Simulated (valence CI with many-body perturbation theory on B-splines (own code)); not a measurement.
E1 transitions of Pa⁶⁰⁺

Level of theory: valence CI with perturbative core correlation (CI+MBPT): three valence electrons over a frozen Dirac-Fock core [Ar] 3d10, radial functions for each j: 11 s, 11 p, 10 d, 8 f, 5 g, 2 h, with the one-electron correlation potential Σ1 (screened to all orders), the two-electron term Σ2, the three-electron term Σ3, Breit, model QED; selected single and double excitations, second order for the rest, scaled by the run's own slope (own B-spline code, finite nucleus).

The last digits are not significant, and no measured levels were compared; by estimate large intervals hold to a few tenths of a per cent, small ones and those within an open d or f shell to about a per cent.

Lines 101 to 150 of 555 in falling wavelength, among levels below 1535.5 eV, chosen from the strongest by gf and those to the six lowest levels. Wavelengths and rates use the calculated energies. Electric multipoles are in the length gauge, E1 and E2 with the static RPA response of the core. Weak lines are less certain than strong ones. Lines between different terms over intervals too small for the method are left out, as are lines whose strength nearly cancels. Where a level lies close to another of its J and parity, the split of strength between their lines is uncertain. The highest levels of a list are the least certain.

Levels are named by their leading jj configuration (3d3/2^4 stands for four electrons in 3d with j = 3/2), which in mixed levels can hold well under half, so a name can repeat and another be missing. Letters in brackets count levels of one name in rising energy.

```tsv
λ vac (Å)	Upper	Lower	A (s⁻¹)	S (a.u.)
48.32	(4p1/2 4p3/2 4f7/2) J=11/2	(4p1/2 4p3/2 4d5/2) J=9/2	3.67e+11	2.45e-01
48.19	(4p1/2 4p3/2 4f7/2) J=9/2 [b]	(4p1/2 4p3/2 4d5/2) J=9/2	1.50e+11	8.27e-02
48.17	(4s 4p3/2 4f7/2) J=5/2 [a]	(4s 4p3/2 4d5/2) J=5/2 [a]	1.48e+11	4.89e-02
48.08	(4s 4p1/2 4d5/2) J=5/2 [a]	(4s 4p1/2 4p3/2) J=3/2 [b]	8.91e+09	2.93e-03
48.07	(4p1/2 4p3/2 4f7/2) J=9/2 [a]	(4p1/2 4p3/2 4d5/2) J=7/2 [a]	4.74e+11	2.60e-01
47.71	(4s 4d3/2 4d5/2) J=7/2 [b]	(4s 4p3/2 4d3/2) J=5/2 [b]	1.11e+11	4.78e-02
47.60	(4s 4p3/2 4f7/2) J=11/2	(4s 4p3/2 4d5/2) J=9/2	4.70e+11	3.00e-01
47.55	(4p1/2 4p3/2 4f7/2) J=5/2 [b]	(4p1/2 4p3/2 4d5/2) J=5/2 [a]	2.40e+11	7.64e-02
47.44	(4s 4p3/2 4d5/2) J=3/2 [a]	(4s 4p3/2^2) J=3/2	2.51e+11	5.29e-02
47.42	(4p1/2 4p3/2 4f7/2) J=3/2	(4p1/2 4p3/2 4d5/2) J=3/2 [a]	2.44e+11	5.13e-02
47.19	(4p1/2 4p3/2 4f5/2) J=7/2 [b]	(4p1/2 4p3/2 4d5/2) J=7/2 [a]	1.02e+11	4.23e-02
47.15	(4s 4p3/2 4f7/2) J=9/2 [c]	(4s 4p3/2 4d5/2) J=7/2 [a]	2.96e+11	1.53e-01
46.96	(4s 4d5/2 4f5/2) J=7/2 [b]	(4s 4p3/2 4f7/2) J=5/2 [a]	1.15e+11	4.69e-02
46.93	(4s 4d5/2^2) J=5/2	(4s 4p3/2 4d5/2) J=3/2 [b]	4.50e+11	1.38e-01
46.74	(4p1/2 4d3/2 4d5/2) J=7/2 [a]	(4p1/2 4p3/2 4d3/2) J=7/2	1.19e+11	4.80e-02
46.50	(4s 4p3/2 4f7/2) J=9/2 [b]	(4s 4p3/2 4d5/2) J=9/2	1.75e+11	8.71e-02
46.36	(4s 4d3/2 4d5/2) J=5/2 [b]	(4s 4p3/2 4d3/2) J=5/2 [b]	1.58e+11	4.67e-02
46.30	(4s 4d5/2^2) J=3/2	(4s 4p3/2 4d5/2) J=5/2 [b]	1.94e+11	3.81e-02
46.30	(4s 4d5/2 4f5/2) J=5/2 [b]	(4s 4p3/2 4f7/2) J=5/2 [a]	1.21e+11	3.55e-02
46.30	(4s 4d5/2 4f5/2) J=11/2	(4s 4p3/2 4f7/2) J=9/2 [b]	4.14e+11	2.44e-01
46.23	(4p1/2 4d5/2^2) J=3/2	(4p1/2 4p3/2 4d5/2) J=1/2	5.13e+11	1.00e-01
46.22	(4s 4d5/2 4f5/2) J=5/2 [b]	(4s 4p3/2 4f5/2) J=3/2 [b]	2.79e+11	8.15e-02
46.22	(4p1/2 4d3/2 4d5/2) J=9/2	(4p1/2 4p3/2 4d3/2) J=7/2	1.34e+11	6.52e-02
46.13	(4p1/2 4d5/2^2) J=5/2	(4p1/2 4p3/2 4d5/2) J=3/2 [b]	4.79e+11	1.39e-01
45.95	(4s 4d5/2 4f5/2) J=3/2 [b]	(4s 4p3/2 4f5/2) J=3/2 [b]	2.69e+11	5.15e-02
45.93	(4s 4d5/2^2) J=7/2	(4s 4p3/2 4d5/2) J=5/2 [b]	1.46e+12	5.59e-01
45.91	(4p1/2 4d3/2 4d5/2) J=5/2 [b]	(4p1/2 4p3/2 4d3/2) J=5/2 [b]	1.31e+11	3.75e-02
45.86	(4s 4d5/2^2) J=9/2	(4s 4p3/2 4d5/2) J=7/2 [b]	6.70e+11	3.19e-01
45.73	(4s 4d3/2 4d5/2) J=7/2 [a]	(4s 4p3/2 4d3/2) J=7/2	1.08e+11	4.07e-02
45.61	(4p1/2 4d5/2^2) J=9/2	(4p1/2 4p3/2 4d5/2) J=7/2 [b]	1.22e+12	5.70e-01
45.59	(4p1/2 4d3/2 4d5/2) J=5/2 [b]	(4p1/2 4p3/2 4d3/2) J=3/2 [b]	1.15e+11	3.23e-02
45.56	(4s 4d5/2^2) J=3/2	(4s 4p3/2 4d5/2) J=3/2 [b]	3.82e+11	7.12e-02
45.56	(4p1/2 4p3/2 4d5/2) J=3/2 [a]	(4p1/2 4p3/2^2) J=3/2	3.65e+11	6.81e-02
45.55	(4p1/2 4p3/2 4d5/2) J=5/2 [a]	(4p1/2 4p3/2^2) J=5/2	3.39e+11	9.50e-02
45.53	(4p1/2 4d5/2^2) J=7/2	(4p1/2 4p3/2 4d5/2) J=5/2 [b]	1.48e+12	5.51e-01
45.51	(4p1/2 4d5/2^2) J=7/2	(4p1/2 4p3/2 4d5/2) J=7/2 [b]	1.01e+11	3.76e-02
45.48	(4s 4d5/2 4f5/2) J=7/2 [b]	(4s 4p3/2 4f5/2) J=5/2 [b]	4.54e+11	1.68e-01
45.37	(4s 4d5/2 4f7/2) J=9/2	(4s 4p3/2 4f7/2) J=9/2 [b]	3.67e+11	1.69e-01
45.32	(4s 4p1/2 4d5/2) J=5/2 [a]	(4s 4p1/2 4p3/2) J=5/2	2.57e+10	7.09e-03
45.29	(4p1/2 4d5/2^2) J=5/2	(4p1/2 4p3/2 4d5/2) J=7/2 [b]	1.71e+11	4.71e-02
45.27	(4s 4d3/2 4d5/2) J=1/2	(4s 4p3/2 4d3/2) J=1/2 [b]	5.66e+11	5.19e-02
45.24	(4s 4p3/2 4f7/2) J=5/2 [b]	(4s 4p3/2 4d5/2) J=5/2 [a]	2.00e+11	5.49e-02
45.19	(4p1/2 4d3/2 4d5/2) J=5/2 [a]	(4p1/2 4p3/2 4d3/2) J=3/2 [a]	1.83e+11	4.99e-02
45.18	(4s 4p1/2 4d5/2) J=3/2	(4s 4p1/2 4p3/2) J=1/2	5.48e+11	9.99e-02
45.15	(4s 4p1/2 4d5/2) J=5/2 [b]	(4s 4p1/2 4p3/2) J=3/2 [b]	5.14e+11	1.40e-01
45.11	(4p1/2 4d3/2 4d5/2) J=7/2 [a]	(4p1/2 4p3/2 4d3/2) J=5/2 [a]	2.29e+11	8.29e-02
45.08	(4s 4d5/2 4f7/2) J=13/2	(4s 4p3/2 4f7/2) J=11/2	7.23e+11	4.58e-01
45.01	(4s 4d3/2 4d5/2) J=5/2 [b]	(4s 4p3/2 4d3/2) J=3/2 [b]	1.54e+11	4.16e-02
44.96	(4s 4d5/2 4f5/2) J=5/2 [a]	(4s 4d3/2 4d5/2) J=3/2 [b]	1.59e+11	4.28e-02
44.86	(4s 4d5/2 4f5/2) J=5/2 [b]	(4s 4p3/2 4f5/2) J=5/2 [b]	1.49e+11	3.98e-02
```

The calculation behind this took 1.7 min of wall time on one thread of Arm Neoverse V1. The host was shared with other jobs, which can slow a run.
